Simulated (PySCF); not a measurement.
A PySCF script (with the pyscf-properties extension) for the NMR shieldings of `C[As](C)(C)->[Cu][SH]`, C₃H₁₀AsCuS, on a PBE0-D3(BJ)/def2-SVP geometry:

```python
import basis_set_exchange as bse
import numpy as np
from pyscf import gto, dft
from pyscf.prop import nmr

atoms = """
Cu    0.095841   -0.007310   -2.326372
As    0.061331    0.014861   -0.037246
C    -1.292724    1.110048    0.823627
C    -0.200093   -1.682960    0.869900
C     1.676955    0.658131    0.827896
H    -1.220797    1.030151    1.918028
H    -2.287427    0.778374    0.496229
H    -1.158942    2.157610    0.519773
H    -1.174813   -2.101799    0.582665
H     0.584141   -2.384594    0.554402
H    -0.161448   -1.553739    1.961306
H     2.523473    0.024930    0.527576
H     1.878882    1.686553    0.497458
H     1.570094    0.635385    1.922056
S     0.176758    0.009994   -4.479460
H    -1.105582   -0.409575   -4.591417
"""
names = {"Cu": "pcSseg-2", "As": "pcSseg-1", "C": "pcSseg-1", "H": "pcSseg-1", "S": "pcSseg-1"}
basis = {el: gto.basis.parse(bse.get_basis(n, elements=[el], fmt="nwchem")) for el, n in names.items()}
mol = gto.M(atom=atoms, basis=basis, charge=0, verbose=0)
mf = dft.RKS(mol, xc="PBE0")
mf.grids.level = 2
mf.grids.alignment = dft.numint.BLKSIZE   # the property module wants whole blocks of grid points
mf.conv_tol = 1e-9
mf.kernel()

calc = nmr.RKS(mf)   # GIAO
C = mf.mo_coeff
Co = C[:, mf.mo_occ > 0]
resp = mf.gen_response(singlet=True, hermi=2)
def vind(x):   # induced exchange potential for any number of trial vectors
    d = np.einsum("pi,xij,qj->xpq", C, 2 * x.reshape(-1, C.shape[1], Co.shape[1]), Co, optimize=True)
    return np.einsum("xpq,pi,qj->xij", resp(d - d.transpose(0, 2, 1)), C, Co, optimize=True).ravel()
mo1, _ = nmr.rhf.solve_mo1(calc, with_cphf=vind)
sigma = calc.kernel(mo1)
for i, s in enumerate(sigma):   # ppm
    print("%2d %-2s %9.2f" % (i, mol.atom_pure_symbol(i), np.trace(s) / 3))
```

Q: Give the expected output.

A: 
```
 0 Cu   1208.00
 1 As   1421.34
 2 C     170.97
 3 C     170.84
 4 C     171.27
 5 H      30.46
 6 H      30.07
 7 H      30.05
 8 H      30.07
 9 H      30.04
10 H      30.46
11 H      30.01
12 H      30.01
13 H      30.45
14 S     794.27
15 H      32.32
```

These numbers come from an equivalent density-fitted implementation of the same equations, which agrees with the script to about 0.01 ppm for H and up to a few tenths of a ppm for heavy atoms, so last digits may differ.

Q: Turn these shieldings into chemical shifts. Chemical shifts δ = σref − σ; ⁷⁵As (1910.42 ppm) against AsH3; ¹³C (184.41 ppm), ¹H (31.27 ppm) against TMS; CS2 for ³³S (495.66 ppm), all at this level.

A: Averaging equivalent atoms: As 1: 489; C 2/3/4: 13.4; H 5/6/7/8/9/10/11/12/13: 1.09; H 15: -1.05; S 14: -299 ppm. No reference was computed at this level for Cu. 

Relativistic effects, spin–orbit coupling among them, are left out; they matter for As and for the light atoms bonded to it.

Size and cost of the density-fitted run: 239 basis functions, 2.8 min wall time on 1 thread of an AMD EPYC, shared host; peak memory 1.4 GiB.
